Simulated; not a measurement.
Values are calculated unless marked as measured or tabulated.
Cd I, configuration [Kr] 4d10 5s2.

Code: a radial shooting solver on a logarithmic mesh with Libxc functionals. Model: scalar-relativistic Kohn-Sham, LDA (Slater exchange, VWN5 correlation), spin-polarised, spherical densities, finite nucleus; Fermi nuclear charge, rms radius 4.6087 fm.

Energy parts (eV):
part                       energy
total                 -152098.192
kinetic                158219.054
electron-nucleus      -367876.480
Hartree                 61619.776
exchange-correlation    -4060.542

Orbitals (lengths in bohr, moments of r in powers of bohr; <r^-3> diverges for s and p1/2; r(90%) holds 90 % of the orbital's charge):
orbital  occ.  eigenvalue (eV)  <r^-3>  r(90%)
1s          2        -26491.98       -  0.0546
2s          2        -3934.012       -   0.204
2p          6        -3532.380    4063   0.187
3s          2        -732.7184       -   0.529
3p          6        -600.9391   735.0   0.538
3d         10        -394.0025   100.8   0.530
4s          2        -105.8436       -    1.28
4p          6         -66.9942   126.5    1.42
4d         10         -11.9031   10.32    2.07
5s          2          -5.9546       -    4.35
5p          0          -1.3244   4.165    6.91
6s          0          -0.0160       -    40.7

The highest occupied level is 5s at -5.955 eV. The electron density at the nucleus is 1.63e+05 e/bohr^3 (large components only). Summed over all electrons, <r^2> = 50.21 bohr^2, which gives a Langevin (diamagnetic) susceptibility term of -39.8 x 10^-6 cm^3/mol. The density falls to 0.001 e/bohr^3 at r = 4.37 bohr.

The run behind this took 2.8 s of wall time on one thread (processor not recorded).
